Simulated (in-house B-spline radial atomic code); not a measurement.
# Ionising Th³⁺ with different functionals

Computed with a B-spline radial code for spherical atoms: scalar-relativistic (spin-free X2C) Hamiltonian, Fermi nucleus of rms radius 5.7848 fm, spin-polarised at highest spin, spherical fractional occupations for the functionals, the average over the highest-spin determinants for Hartree-Fock. The ionisation energy is the difference of two self-consistent energies, [Rn] 5f1 → [Xe] 4f14 5d10 6s2 6p6, without Breit or QED terms; ε is the level of the shell that loses the electron (its least bound occupied spin orbital). There is no spin-orbit coupling in this Hamiltonian.

Hybrids are left out here: with spherical fractional occupations of an open shell their exact exchange keeps a self-interaction that integer-occupation calculations don't have.

```tsv
method	rung	ΔSCF (eV)	-ε(5f) (eV)
Hartree-Fock	Hartree-Fock	26.55	27.74
LDA VWN5	LDA	29.54	23.10
LDA PW92	LDA	29.53	23.09
LDA exchange-only	LDA	27.92	21.57
PBE	GGA	29.29	22.87
PBEsol	GGA	29.33	22.90
BLYP	GGA	29.06	22.66
RPBE	GGA	29.24	22.83
PW91	GGA	29.36	22.94
BP86	GGA	29.38	22.95
AM05	GGA	29.34	22.90
OLYP	GGA	29.52	23.06
TPSS	meta-GGA	29.03	22.63
SCAN	meta-GGA	28.71	22.43
r2SCAN	meta-GGA	28.65	22.32
revTPSS	meta-GGA	29.03	22.63
```

Q: How do they compare with the NIST value?

A: NIST lists 28.65 eV ± 0.025 (measured, ground level to ground level). Errors run from -2.10 to +0.89 eV; r2SCAN is closest (+0.00 eV), but part of that can be cancellation, since the calculations leave out spin-orbit coupling, Breit-QED terms, multiplet and fine-structure energies. Hartree-Fock also lacks correlation.

Timing: 16 timed runs behind this needed 0.34 to 0.61 s of wall time each (median 0.39 s), on one thread (processor not recorded).
